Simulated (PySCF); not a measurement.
A run with a changed setting

The sound run of Yb(CN)3 (singlet in the valence; each metal's 4f electrons, 13 of them, lie in its core potential, out of spins and levels) uses PySCF 2.14.0, RKS TPSS, Yb lcecp-1-SVP with ECP59, C def2-SVP, N def2-SVP; non-relativistic Hamiltonian with scalar-relativistic core potentials where named; density fitting; no spin-orbit coupling, grid (50, 194), threshold 1e-8 and 55 cycles at the relaxed geometry:
```xyz
7

Yb    0.0000    0.0000    0.0000
C     2.3084    0.0000    0.0000
N     3.4856    0.0000    0.0000
C    -1.1542    1.9991    0.0000
N    -1.7428    3.0187    0.0000
C    -1.1542   -1.9991    0.0000
N    -1.7428   -3.0186    0.0000
```
This run, with dm0 from free metal ions and neutral atoms, differs:

```python
mol = gto.M(atom='''
Yb    -0.00000     0.00000    -0.00000
C      2.30836    -0.00001    -0.00000
N      3.48563    -0.00001    -0.00000
C     -1.15417     1.99910     0.00000
N     -1.74280     3.01865     0.00000
C     -1.15419    -1.99910     0.00000
N     -0.55000    -0.95263     0.00000''',
    basis={'Yb': 'lcecp-1-SVP', 'C': 'def2-SVP', 'N': 'def2-SVP'},
    ecp={'Yb': 'lcecp-1-SVP'},
    charge=0, spin=0)
mf = dft.RKS(mol, xc='TPSS')
mf.grids.atom_grid = (50, 194)  # f atoms: unpruned, at least (60, 302)
mf = mf.density_fit()  # fitting sets: Yb AutoAux, C def2-universal-JKFIT, N def2-universal-JKFIT
mf.conv_tol = 1e-08; mf.max_cycle = 74
mf.kernel(dm0)
```

What was changed, and how did it end?

One atom was put far too close to the first. The SCF did not converge. The cycle limit differs too. These settings are unsound on purpose: the numbers aren't the compound's.
```
init E= -322.35918602771
cycle= 1 E= -315.724348900091  delta_E= 6.63  |g|= 1.38  |ddm|= 4.93
cycle= 2 E= -310.534343366325  delta_E= 5.19  |g|= 4.29  |ddm|= 5.11
cycle= 3 E= -315.696909037385  delta_E= -5.16  |g|= 1.37  |ddm|= 3.42
cycle= 4 E= -316.081866884078  delta_E= -0.385  |g|= 0.847  |ddm|= 3.13
cycle= 5 E= -315.05729573874  delta_E= 1.02  |g|= 1.87  |ddm|= 2.97
...
cycle= 71 E= -315.671684438844  delta_E= 0.0634  |g|= 1.32  |ddm|= 0.165
cycle= 72 E= -315.678502945681  delta_E= -0.00682  |g|= 1.31  |ddm|= 0.162
cycle= 73 E= -315.808574310222  delta_E= -0.13  |g|= 1.15  |ddm|= 0.267
cycle= 74 E= -315.728804219386  delta_E= 0.0798  |g|= 1.25  |ddm|= 0.171
SCF not converged.
```

Run from Python with OMP_NUM_THREADS=2; the lines above give its settings.
It took 33 s on 2 threads of Arm Neoverse V1, with other jobs on the host.

No frequency check is given that shows the relaxed geometry to be a minimum. An lcecp potential fixes the number of 4f electrons, so in runs with it no electron can move into or out of that shell.
